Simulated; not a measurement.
Program: an electronic-structure code.

The input (input.yaml):

```yaml
accuracy: low
crystal:
  lattice:
    - [8.168309, 0.0, 0.0]
    - [0.0, 8.168309, 0.0]
    - [0.0, 0.0, 8.168309]
  atoms:
    - { symbol: "N", position: [0.5592566, 0.88812147, 0.66712161] }
    - { symbol: "N", position: [0.49389105, 0.90125565, 0.55249513] }
    - { symbol: "N", position: [0.66520063, 0.26764802, 0.65004046] }
    - { symbol: "N", position: [0.70315958, 0.38507033, 0.60234317] }
    - { symbol: "N", position: [0.39255857, 0.14867038, 0.13804516] }
    - { symbol: "N", position: [0.37888671, 0.15026939, 0.00448428] }
    - { symbol: "N", position: [0.23284295, 0.26974848, 0.54284184] }
    - { symbol: "N", position: [0.15950312, 0.16124154, 0.51564668] }
    - { symbol: "N", position: [-0.01953998, 0.94576696, 0.93909278] }
    - { symbol: "N", position: [0.06187517, 0.85174703, 0.98533379] }
    - { symbol: Cl, position: [0.37731513, 0.54808724, 0.82036768] }
    - { symbol: H, position: [0.35110597, 0.46718419, 0.69058017] }
    - { symbol: Cl, position: [0.96522873, 0.72974269, 0.48786241] }
    - { symbol: H, position: [0.84998012, 0.64017773, 0.54511412] }
    - { symbol: Cl, position: [0.50703168, 0.57822573, 0.27459595] }
    - { symbol: H, position: [0.63810778, 0.4865619, 0.24190486] }
    - { symbol: Cl, position: [0.81343395, 0.2610791, 0.24427217] }
    - { symbol: H, position: [0.90590412, 0.28858015, 0.11838956] }
    - { symbol: Cl, position: [-0.01887771, 0.4209948, 0.8757262] }
    - { symbol: H, position: [0.12994084, 0.46964523, 0.88646264] }
basis:
  ecutwfc: 500.0
kpoints:
  mp_grid: { grid: [1, 1, 1] }
hamiltonian:
  xc: r2scan
  dispersion: d3bj
scf:
  occupations: { method: fermi_dirac, width: 0.02 }
  lower_state_search: "off"
  max_iter: 95
md:
  timestep: 0.5
  n_steps: 20
  ensemble: nvt_langevin
  temperature: 250.0
  initial_velocities: maxwell_boltzmann
  seed: 430957
  temperature_schedule: [{ n_steps: 500, end_temperature: 100.0 }]
```

Command:

```bash
$ dft run input.yaml --threads 1 --pin off --max-ram 3072MiB --backend cpu --events-out ev --progress --plain --runs-dir out
```

Problem. What happens when this is run?

Solution. The input was rejected before any iteration.

```
Error: invalid value for `md.temperature_schedule`: takes 500 steps (the sum of its n_steps), more than the run's md.n_steps: 20 — raise that, or shorten the schedule
```

The r2SCAN-D3(BJ) dynamics run behind this (20 atoms in its input) lasted 0.19 s of wall time on one thread of Arm Neoverse N1, with a peak memory of 0.095 GiB. The host was shared, so the time is rough. The program was a development build.
